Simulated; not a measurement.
# Worked example: the step energy

An elementary step of CH$_{9}$AlOSi, singlet (CH₅Al ([CH3][AlH2]) + SiH₄O ([OH][SiH3]) → CH₆Si ([CH3][SiH3]) + AlH₃O ([OH][AlH2]); Al–C, Si–O broken or loosened, Al–O, C–Si formed or tightened). “Start” and “end” are the PBE0-D4/def2-TZVP structures reached by relaxing down either side of its saddle point, with the molecules still in contact.

Program: an electronic-structure code. Basis: def2-TZVPP and def2-QZVPP. Cores are frozen in the correlated methods.

Energies in eV:

| quantity | end | start |
| --- | --- | --- |
| Hartree–Fock, triple zeta (X = 3) | -17658.34325 | -17658.53282 |
| Hartree–Fock, quadruple zeta (X = 4) | -17658.96049 | -17659.15464 |
| MP2 correlation, X = 3 | -17.82831 | -17.77225 |
| MP2 correlation, X = 4 | -19.12013 | -19.06179 |
| CCSD(T) correlation, X = 3 | -19.96769 | -19.91776 |

Work out the step energy at the basis limit: extrapolate Hartree–Fock as E(X) = E∞ + A exp(−7.88 √X) and the MP2 correlation as E(X) = E∞ + B X^−2.97 (the exponents that Neese and Valeev fitted for def2-TZVPP and QZVPP), then add CCSD(T) − MP2 in triple zeta.

Each step is linear, so take the differences first (end − start): Hartree–Fock 0.18957 (X = 3) and 0.19415 (X = 4); MP2 correlation -0.05606 and -0.05834; CCSD(T) correlation -0.04993.
Two points give E∞ = E(4) + w [E(4) − E(3)], with w = 1/(exp(7.88 (2 − √3)) − 1) = 0.1377 for Hartree–Fock and w = 1/((4/3)^2.97 − 1) = 0.7407 for the correlation.
Hartree–Fock: 0.19415 + 0.1377 × 0.00458 = 0.1948 eV.
MP2 correlation: -0.05834 + 0.7407 × (-0.00228) = -0.0600 eV.
CCSD(T) − MP2: -0.04993 − (-0.05606) = 0.0061 eV.
Sum: 0.1948 + (-0.0600) + 0.0061 = 0.1409 eV, or 3.25 kcal/mol. Plain CCSD(T) in triple zeta gives 0.1396 eV, so the larger basis shifts the result by 0.0013 eV.

T1 diagnostic: at most 0.012.

Ligand swaps between two centres remove the fluorinated layer in thermal atomic layer etching, and scramble precursors in the gas phase.

Labels in which every atom is bracketed show which atoms are joined, not bond orders.

For scale, one of the runs: CCSD(T)/def2-TZVPP, 272 basis functions, launched by `dft run in.yaml --threads 4 --pin off --events-out ev --progress --plain --max-ram 9574MiB`. Hardware: 4 CPU threads of an Intel Xeon, shared host. Wall time 2.7 min; peak host memory 6.8 GiB.
